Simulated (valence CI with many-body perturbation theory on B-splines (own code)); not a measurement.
## E1 line list for Fr55+

Method: configuration interaction combined with many-body perturbation theory (CI+MBPT): four valence electrons over a frozen Dirac-Fock core [Ar] 3d10, radial functions for each j: 11 s, 11 p, 9 d, 7 f, 5 g, 2 h, 1 i, with the one-electron correlation potential Σ1 (screened to all orders), the two-electron term Σ2, the three-electron term Σ3, Breit, model QED; selected single and double excitations, second order for the rest (own B-spline code, finite nucleus).

The last digits are not significant, and no measured levels were compared; by estimate large intervals hold to a few tenths of a per cent, small ones and those within an open d or f shell to about a per cent.

Lines 101 to 150 of 258 in falling wavelength, among levels below 64.659 Ry, chosen from the strongest by gf and those to the six lowest levels. Wavelengths and rates use the calculated energies. Electric multipoles are in the length gauge, E1 and E2 with the static RPA response of the core. Weak lines are less certain than strong ones. Lines between different terms over intervals too small for the method are left out, as are lines whose strength nearly cancels. The highest levels of a list are the least certain.

Levels are named by their leading jj configuration (3d3/2^4 stands for four electrons in 3d with j = 3/2), which in mixed levels can hold well under half, so a name can repeat and another be missing. Letters in brackets count levels of one name in rising energy.

```
λ vac (Å)                           Upper                       Lower   A (s⁻¹)  log gf  Branch %
    47.79  (4s 4p1/2 4p3/2 4d5/2) J=2 [b]      (4s 4p1/2 4p3/2^2) J=3  1.49e+11   -0.59      15.2
    47.73      (4s 4p1/2 4p3/2 4d5/2) J=0  (4s 4p1/2 4p3/2^2) J=1 [a]  3.31e+11   -0.95      23.0
    47.70          (4s^2 4p3/2 4d5/2) J=1          (4s^2 4p3/2^2) J=0  6.98e+11   -0.15      81.5
    47.66  (4s 4p1/2 4p3/2 4d5/2) J=3 [d]  (4s 4p1/2 4p3/2^2) J=2 [b]  9.32e+11    0.35      35.9
    47.60  (4s 4p1/2 4p3/2 4d5/2) J=2 [c]  (4s 4p1/2 4p3/2^2) J=1 [a]  3.86e+11   -0.18      17.1
    47.51  (4s 4p1/2 4p3/2 4d5/2) J=2 [d]  (4s 4p1/2 4p3/2^2) J=1 [b]  7.97e+11    0.13      24.7
    47.50  (4s 4p1/2 4p3/2 4d5/2) J=1 [b]      (4s 4p1/2 4p3/2^2) J=0  4.08e+11   -0.38      30.2
    47.38  (4s 4p1/2 4p3/2 4d5/2) J=3 [a]  (4s 4p1/2 4p3/2^2) J=2 [a]  4.82e+11    0.05      55.8
    47.18  (4s 4p1/2 4p3/2 4d5/2) J=2 [d]  (4s 4p1/2 4p3/2^2) J=2 [b]  1.56e+11   -0.59       4.8
    46.83  (4s 4p1/2 4p3/2 4d5/2) J=2 [d]  (4s 4p1/2 4p3/2^2) J=1 [a]  2.99e+11   -0.31       9.2
    46.75  (4s 4p1/2 4p3/2 4d5/2) J=3 [c]      (4s 4p1/2 4p3/2^2) J=3  2.73e+10   -1.20       1.1
    46.43  (4s 4p1/2 4p3/2 4d5/2) J=4 [c]      (4s 4p1/2 4p3/2^2) J=3  6.23e+11    0.26      33.9
    46.38  (4s 4p1/2 4p3/2 4d5/2) J=3 [b]  (4s 4p1/2 4p3/2^2) J=2 [a]  3.66e+11   -0.08      30.9
    46.35          (4s^2 4p3/2 4d5/2) J=3          (4s^2 4p3/2^2) J=2  1.34e+12    0.48      98.5
    46.31  (4s 4p1/2 4p3/2 4d5/2) J=1 [a]  (4s 4p1/2 4p3/2^2) J=2 [a]  9.15e+10   -1.05       9.1
    46.30          (4s 4p1/2^2 4d5/2) J=2      (4s 4p1/2^2 4p3/2) J=2  9.41e+10   -0.82      16.5
    45.66          (4s^2 4p3/2 4d5/2) J=1          (4s^2 4p3/2^2) J=2  1.26e+11   -0.93      14.8
    45.48          (4s 4p1/2^2 4f5/2) J=2      (4s 4p1/2^2 4d3/2) J=2  8.06e+10   -0.90      12.4
    45.30          (4s 4p1/2^2 4f5/2) J=3      (4s 4p1/2^2 4d3/2) J=2  3.96e+11   -0.07      83.0
    44.97          (4s^2 4p1/2 4f5/2) J=3      (4s^2 4p1/2 4d3/2) J=2  3.83e+11   -0.09      96.6
    44.84  (4s 4p1/2 4p3/2 4d5/2) J=3 [c]  (4s 4p1/2 4p3/2^2) J=2 [a]  4.27e+11   -0.04      16.9
    44.68          (4s 4p1/2^2 4f5/2) J=2      (4s 4p1/2^2 4d3/2) J=1  4.97e+11   -0.13      76.4
    44.46  (4s 4p1/2 4p3/2 4d5/2) J=3 [d]      (4s 4p1/2 4p3/2^2) J=3  9.90e+10   -0.69       3.8
    43.75          (4s^2 4p1/2 4f5/2) J=2      (4s^2 4p1/2 4d3/2) J=2  6.13e+10   -1.06      14.9
    42.34  (4s 4p1/2 4p3/2 4d5/2) J=2 [d]  (4s 4p1/2 4p3/2^2) J=2 [a]  4.67e+10   -1.20       1.4
    42.06          (4s^2 4p1/2 4f7/2) J=3      (4s^2 4p1/2 4d3/2) J=2  1.87e+07   -4.46       0.0
    41.31      (4s 4p1/2 4p3/2 4d3/2) J=4      (4s^2 4p1/2 4d5/2) J=3  3.72e+10   -1.07      63.5
    39.71           (4p1/2^2 4p3/2^2) J=2      (4s^2 4p1/2 4d3/2) J=2  7.11e+07   -4.08       0.0
    37.24          (4s^2 4p1/2 4f5/2) J=2      (4s 4p1/2^2 4p3/2) J=1  8.36e+10   -1.06      20.3
    36.08          (4s^2 4p1/2 4f5/2) J=3      (4s 4p1/2^2 4p3/2) J=2  1.82e+08   -3.60       0.0
    35.87      (4s 4p1/2 4p3/2^2) J=2 [a]      (4s^2 4p1/2 4p3/2) J=2  1.66e+10   -1.79       2.5
    35.82  (4s 4p1/2 4p3/2 4d5/2) J=2 [a]      (4s^2 4p1/2 4d5/2) J=2  3.35e+11   -0.49      43.5
    35.80  (4s 4p1/2 4p3/2 4d3/2) J=1 [a]      (4s^2 4p1/2 4d3/2) J=2  1.70e+10   -2.01      16.6
    35.73  (4s 4p1/2 4p3/2 4d3/2) J=2 [a]      (4s^2 4p1/2 4d3/2) J=2  6.21e+10   -1.23      14.0
    35.37  (4s 4p1/2 4p3/2 4d3/2) J=3 [a]      (4s^2 4p1/2 4d3/2) J=2  3.06e+10   -1.40      24.4
    35.33      (4s 4p1/2 4p3/2^2) J=2 [a]      (4s^2 4p1/2 4p3/2) J=1  6.40e+11   -0.22      96.9
    35.29          (4s^2 4p1/2 4f5/2) J=2      (4s 4p1/2^2 4p3/2) J=2  1.67e+09   -2.81       0.4
    35.21  (4s 4p1/2 4p3/2 4d5/2) J=3 [a]      (4s^2 4p1/2 4d5/2) J=3  9.75e+10   -0.90      11.3
    34.74          (4s 4p1/2 4p3/2^2) J=3      (4s^2 4p1/2 4p3/2) J=2  4.90e+11   -0.21      95.4
    34.66  (4s 4p1/2 4p3/2 4d5/2) J=3 [b]      (4s^2 4p1/2 4d5/2) J=3  3.28e+11   -0.38      27.7
    34.38  (4s 4p1/2 4p3/2 4d5/2) J=4 [b]      (4s^2 4p1/2 4d5/2) J=3  2.63e+11   -0.38      40.3
    34.33  (4s 4p1/2 4p3/2 4d5/2) J=2 [b]      (4s^2 4p1/2 4d5/2) J=3  3.55e+11   -0.50      36.2
    34.27           (4p1/2^2 4p3/2^2) J=2      (4s 4p1/2^2 4p3/2) J=1  1.11e+12   -0.01      53.1
    34.18          (4s^2 4p1/2 4f7/2) J=3      (4s 4p1/2^2 4p3/2) J=2  1.17e+10   -1.84       3.2
    33.83                (4s 4p3/2^3) J=2          (4s^2 4p3/2^2) J=2  2.14e+12    0.26      99.8
    33.80  (4s 4p1/2 4p3/2 4d5/2) J=3 [c]      (4s^2 4p1/2 4d5/2) J=3  5.02e+10   -1.22       2.0
    33.69  (4s 4p1/2 4p3/2 4d5/2) J=3 [c]      (4s^2 4p1/2 4d5/2) J=2  1.94e+12    0.36      76.8
    33.63  (4s 4p1/2 4p3/2 4d5/2) J=4 [c]      (4s^2 4p1/2 4d5/2) J=3  1.18e+12    0.26      64.2
    33.59  (4s 4p1/2 4p3/2 4d3/2) J=1 [d]      (4s^2 4p1/2 4d3/2) J=1  1.12e+12   -0.25      19.2
    33.56          (4s 4p1/2 4p3/2^2) J=0      (4s^2 4p1/2 4p3/2) J=1  9.95e+11   -0.77     100.0
```

Timing: the calculation behind this needed 3.3 min of wall time on one thread of Arm Neoverse V1. The host was shared with other jobs.
